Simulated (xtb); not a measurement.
xtb input (GFN2-xTB):

```bash
xtb mol.xyz --gfn 2 --ohess tight --chrg 0 --uhf 1
```
mol.xyz:
```
8

C     -1.02544975     0.49103691     0.03863902
C      0.14233751    -0.30072158    -0.36066011
N      1.30888391     0.22419448     0.33684858
C      2.28333073     0.67487014     0.80777611
H     -1.21353116     0.50304710     1.05151204
H     -1.96135885     0.09520533    -0.44691219
H      0.03372748    -1.39082424     0.01901244
H      0.35231719    -0.32641832    -1.38483076
```

Output:

```
           -------------------------------------------------
          |                Calculation Setup                |
           -------------------------------------------------

           -------------------------------------------------
          |                 G F N 2 - x T B                 |
           -------------------------------------------------

        Reference                      10.1021/acs.jctc.8b01176
      * Hamiltonian:
        H0-scaling (s, p, d)           1.850000    2.230000    2.230000
        zeta-weighting                 0.500000
      * Dispersion:
        s8                             2.700000
        a1                             0.520000
        a2                             5.000000
        s9                             5.000000
      * Repulsion:
        kExp                           1.500000    1.000000
        rExp                           1.000000
      * Coulomb:
        alpha                          2.000000
        third order                    shell-resolved
        anisotropic                    true
        a3                             3.000000
        a5                             4.000000
        cn-shift                       1.200000
        cn-exp                         4.000000
        max-rad                        5.000000

          ...................................................
          :                      SETUP                      :
          :.................................................:
          :  # basis functions                  20          :
          :  # atomic orbitals                  20          :
          :  # shells                           12          :
          :  # electrons                        21          :
          :  max. iterations                   250          :
          :  Hamiltonian                  GFN2-xTB          :
          :  restarted?                      false          :
          :  GBSA solvation                  false          :
          :  PC potential                    false          :
          :  electronic temp.          300.0000000     K    :
          :  accuracy                    1.0000000          :
          :  -> integral cutoff          0.2500000E+02      :
          :  -> integral neglect         0.1000000E-07      :
          :  -> SCF convergence          0.1000000E-05 Eh   :
          :  -> wf. convergence          0.1000000E-03 e    :
          :  Broyden damping             0.4000000          :
          :  net charge                          0          :
          :  unpaired electrons                  1          :
          ...................................................

 iter      E             dE          RMSdq      gap      omega  full diag
   1    -11.3053710 -0.113054E+02  0.612E+00    4.71       0.0  T
   2    -10.9933288  0.312042E+00  0.580E+00    5.10       1.0  T
   3    -11.3306843 -0.337356E+00  0.353E+00    1.85       1.0  T
   4    -11.3664651 -0.357807E-01  0.152E+00    2.09       1.0  T
   5    -11.3821734 -0.157083E-01  0.846E-01    2.93       1.0  T
   6    -11.3836991 -0.152567E-02  0.516E-01    3.43       1.0  T
[...]

     #   Z          #   Z                                           value/Å
     1   6 C        2   6 C                                       1.4734614 (max)
     2   6 C        3   7 N                                       1.4057952
     3   7 N        4   6 C                                       1.1616823
     1   6 C        5   1 H                                       1.0718970
     1   6 C        6   1 H                                       1.0703523 (min)
     2   6 C        7   1 H                                       1.1064412
     2   6 C        8   1 H                                       1.0978811

 * 3 distinct bonds (by element types)

   Z      Z             #   av. dist./Å        max./Å        min./Å
   1 H    6 C           4     1.0866429     1.1064412     1.0703523
   6 C    6 C           1     1.4734614     1.4734614     1.4734614
   6 C    7 N           2     1.2837388     1.4057952     1.1616823
Molecule has no symmetry elements
It seems to be the C1 point group

           -------------------------------------------------
          |               Frequency Printout                |
           -------------------------------------------------
 projected vibrational frequencies (cm⁻¹)
eigval :       -0.00    -0.00     0.00     0.00     0.00     0.00
eigval :      -61.82   214.70   313.11   426.56   487.65   815.46
eigval :      926.28  1052.68  1121.49  1148.05  1278.15  1378.71
eigval :     1398.49  2240.89  2775.01  2907.30  3148.80  3199.04
 reduced masses (amu)
   1: 11.67   2:  9.77   3: 10.63   4: 10.03   5: 11.65   6:  9.76   7:  1.49   8: 10.59
   9: 11.47  10:  4.44  11: 10.43  12:  4.77  13:  8.59  14:  7.05  15:  7.44  16:  3.65
  17:  4.16  18:  2.86  19:  1.75  20: 13.02  21:  1.76  22:  1.65  23:  1.43  24:  2.15
 IR intensities (km·mol⁻¹)
   1:  1.19   2:  0.49   3:  1.71   4:  2.87   5:  4.24   6:  3.03   7:  2.43   8:  1.30
   9:  0.58  10: 47.01  11: 12.76  12:  2.40  13:  0.75  14:  0.37  15:  1.94  16:  1.40
  17:  1.45  18:  0.15  19:  9.65  20:  6.02  21: 15.13  22: 19.02  23:  8.37  24: 19.07
 Raman intensities (Ä⁴*amu⁻¹)
   1:  0.00   2:  0.00   3:  0.00   4:  0.00   5:  0.00   6:  0.00   7:  0.00   8:  0.00
   9:  0.00  10:  0.00  11:  0.00  12:  0.00  13:  0.00  14:  0.00  15:  0.00  16:  0.00
  17:  0.00  18:  0.00  19:  0.00  20:  0.00  21:  0.00  22:  0.00  23:  0.00  24:  0.00
 output can be read by thermo (or use thermo option).
 writing <g98.out> molden fake output.
 recommended (thermochemical) frequency scaling factor: 1.0
           -------------------------------------------------
          |             Thermodynamic Functions             |
           -------------------------------------------------

c1  symmetry found (for desy threshold:  0.10E+00) used in thermo

          ...................................................
          :                      SETUP                      :
          :.................................................:
          :  # frequencies                          17      :
          :  # imaginary freq.                       1      :
          :  linear?                             false      :
          :  only rotor calc.                    false      :
          :  symmetry                               c1      :
          :  rotational number                       1      :
          :  scaling factor                  1.0000000      :
          :  rotor cutoff                   50.0000000 cm⁻¹ :
          :  imag. cutoff                  -20.0000000 cm⁻¹ :
          :.................................................:

    mode    ω/cm⁻¹     T·S(HO)/kcal·mol⁻¹    T·S(FR)/kcal·mol⁻¹   T·S(vib)
   ------------------------------------------------------------------------
       1    214.70    -0.59729 ( 99.71%)    -0.62453 (  0.29%)    -0.59737
   ------------------------------------------------------------------------

   temp. (K)  partition function   enthalpy   heat capacity  entropy
                                   cal/mol     cal/K/mol   cal/K/mol   J/K/mol
 298.15  VIB   2.65                 1057.012      8.457      5.483
         ROT  0.299E+05              888.752      2.981     23.458
         INT  0.791E+05             1945.764     11.437     28.941
         TR   0.385E+27             1481.254      4.968     37.868
         TOT                        3427.0184    16.4056    66.8089   279.5286

       T/K    H(0)-H(T)+PV         H(T)/Eh          T*S/Eh         G(T)/Eh
   ------------------------------------------------------------------------
    298.15    0.546130E-02    0.620336E-01    0.317431E-01    0.302906E-01
   ------------------------------------------------------------------------

         :::::::::::::::::::::::::::::::::::::::::::::::::::::
         ::                  THERMODYNAMIC                  ::
         :::::::::::::::::::::::::::::::::::::::::::::::::::::
         :: total free energy         -11.183736888027 Eh   ::
         ::.................................................::
         :: total energy              -11.214027449556 Eh   ::
Note: The following floating-point exceptions are signalling: IEEE_DENORMAL
normal termination of xtb
         :: zero point energy           0.056572337225 Eh   ::
         :: G(RRHO) w/o ZPVE           -0.026281775697 Eh   ::
         :: G(RRHO) contrib.            0.030290561529 Eh   ::
         :::::::::::::::::::::::::::::::::::::::::::::::::::::
imag cut-off (cm-1) :    5.00
 found            1  significant imaginary frequency
 writing imag mode distorted coords to xtbhess.xyz
 for further optimization.

optimized geometry written to: xtbopt.xyz

           -------------------------------------------------
          | TOTAL ENERGY              -11.214027449556 Eh   |
          | TOTAL ENTHALPY            -11.151993810881 Eh   |
          | TOTAL FREE ENERGY         -11.183736888027 Eh   |
          | GRADIENT NORM               0.000475583354 Eh/α |
          | HOMO-LUMO GAP               3.439904166467 eV   |
           -------------------------------------------------

------------------------------------------------------------------------
------------------------------------------------------------------------
 total:
 SCF:
 ANC optimizer:
 analytical hessian:
```
